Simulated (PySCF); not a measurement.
**Correlation energy of Ca⁺ (calcium, charge +1)**

[Ar] 4p1, 2P determinant (an excited configuration). Computed with PySCF 2.14 in aug-cc-pwCVTZ-X2C with one added diffuse shell each of s, p, d, f type (10s9p7d4f, 100 functions), with the spin-free X2C one-electron Hamiltonian (Gaussian nucleus). Frozen: [Ne]; 9 electrons correlated.

```
  level  correlation energy (mhartree)
   CCSD                        -234.51
    (T)                          -5.19
CCSD(T)                        -239.70
```

Diagnostics: T1 = 0.0096, D1 = 0.0406, largest double amplitude 0.019.

**Question.** Is a single reference adequate?

**Answer.** Yes: T1 lies below 0.03 and no double amplitude reaches 0.07.

Cost: the PySCF run behind this took 56 s of wall time on one thread of Arm Neoverse V1. The host was shared with other jobs, which can slow a run. Work shared with other runs, such as the integrals, isn't counted.
